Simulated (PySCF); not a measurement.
Work out the structure from these simulated measurements.

Formula: C7H9F.

- 13C NMR: chemical shifts (computed TMS as zero) by class: 154.0 (1 C), 153.3 (1 C), 113.3 (1 C), 112.0 (1 C), 90.3 (1 C), 43.0 (1 C), 35.5 (1 C) ppm [GIAO PBE0/pcSseg-1]
- Triplet: lowest triplet excitation (Tamm–Dancoff): 2.92 eV [TDA PBE0/def2-SVPD]
- Dipole: 1.58 D [PBE0/def2-SVPD]
- Polarisability: 84.6 au [PBE0/def2-SVPD]
- UV, first state: lowest singlet excitation: 5.22 eV (238 nm, f = 0.287) [TDDFT PBE0/def2-SVPD]
- Rotational structure: rotational constants A, B, C: 3.706, 1.382, 1.079 GHz [GFN2-xTB]
- 1H NMR: chemical shifts (computed TMS as zero) by class: 5.77 (1 H), 5.69 (1 H), 5.28 (1 H), 5.14 (1 H), 4.83 (1 H), 4.49 (1 H), 3.25 (1 H), 3.00 (1 H), 2.60 (1 H) ppm [GIAO PBE0/pcSseg-1]
- NMR, other nuclei: isotropic shieldings of nuclei other than C and H, by class: 418 (1 F) ppm [GIAO PBE0/pcSseg-1]

The electronic properties come from PySCF, for the isolated species, density fitting. Levels stand in brackets. NMR shifts are as computed; neighbouring signals can stand in another order in a measured spectrum. The structure is a single GFN2-xTB conformer in the gas phase; no vibrational or solvent corrections. NMR values are class means; diastereotopic atoms form classes of their own.

Question: Give a SMILES that accounts for the data.

Answer: Numbering: `[CH2:1]=[C:2]1[CH2:3][C@@H:4]([CH2:5][F:6])[C:7]1=[CH2:8]`. Its formula, C7H9F, gives 3 degrees of unsaturation: 1 ring and 2 π bonds in the structure found. 7 carbons fall into 7 classes; from least to most shielded: fully substituted alkene carbon [C7] (154.0 ppm), fully substituted alkene carbon [C2] (153.3 ppm), terminal =CH2 carbon [C1] (113.3 ppm), terminal =CH2 carbon [C8] (112.0 ppm), sp3 C–F carbon [C5] (90.3 ppm), allylic carbon [C4] (43.0 ppm), allylic carbon [C3] (35.5 ppm). Hydrogen classes from least to most shielded: 1 H on a terminal =CH2 carbon, C1 (5.77 ppm), 1 H on a terminal =CH2 carbon, C8 (5.69 ppm), 1 H on a terminal =CH2 carbon, C1 (5.28 ppm), 1 H on a terminal =CH2 carbon, C8 (5.14 ppm), 1 H on an sp3 C–F carbon, C5 (4.83 ppm), 1 H on an sp3 C–F carbon, C5 (4.49 ppm), 1 H on an allylic carbon, C4 (3.25 ppm), 1 H on an allylic carbon, C3 (3.00 ppm), 1 H on an allylic carbon, C3 (2.60 ppm). The other shieldings belong to: 418 ppm, alkyl fluorine [F6]. S1 is mainly HOMO→LUMO (weight 0.98); the largest Löwdin shares of the orbital it empties are 0.26 on a terminal =CH2 carbon, 0.24 on a terminal =CH2 carbon, 0.18 on a fully substituted alkene carbon and 0.15 on a fully substituted alkene carbon, of the orbital it fills 0.21 on a terminal =CH2 carbon, 0.20 on a terminal =CH2 carbon, 0.16 on a fully substituted alkene carbon and 0.15 on a fully substituted alkene carbon. The optimised geometry has point group C1 and is an asymmetric top. Structure: `C=C1C[C@@H](CF)C1=C`. Computed isomers that give other values at the same levels: `C#C[C@@H]1CC[C@H]1CF` (13C chemical shifts (computed TMS as zero) by class: 92.1 (1 C), 91.7 (1 C), 77.6 (1 C), 44.0 (1 C), 26.5 (1 C), 25.1 (1 C), 23.7 (1 C) ppm); `CC1=C(F)[C@@H]2C[C@@H]2C1` (13C chemical shifts (computed TMS as zero) by class: 171.5 (1 C), 114.5 (1 C), 39.5 (1 C), 24.7 (1 C), 19.3 (1 C), 14.9 (1 C), 13.3 (1 C) ppm); `C=C(C)C1=C(CF)C1` (13C chemical shifts (computed TMS as zero) by class: 140.6 (1 C), 127.0 (1 C), 120.5 (1 C), 119.9 (1 C), 86.6 (1 C), 24.9 (1 C), 11.9 (1 C) ppm). The assignments are read from this structure; whether some other isomer fits the data as well wasn't checked. The mirror image fits equally.

Conformer computed: `[CH2:1]=[C:2]1[CH2:3][C@@H:4]([CH2:5][F:6])[C:7]1=[CH2:8]`: C3–C4–C5–F6 -76°.

Wall-clock times with 17 atoms in the input: PBE0/pcSseg-1 NMR shielding (4 runs), 24 to 51 s each; TDDFT PBE0/def2-SVPD, 41 s. They ran on one thread of various Arm Neoverse and Intel Xeon processors (where recorded). Each time covers all that its run computed. Some hosts were shared, so the times are rough.
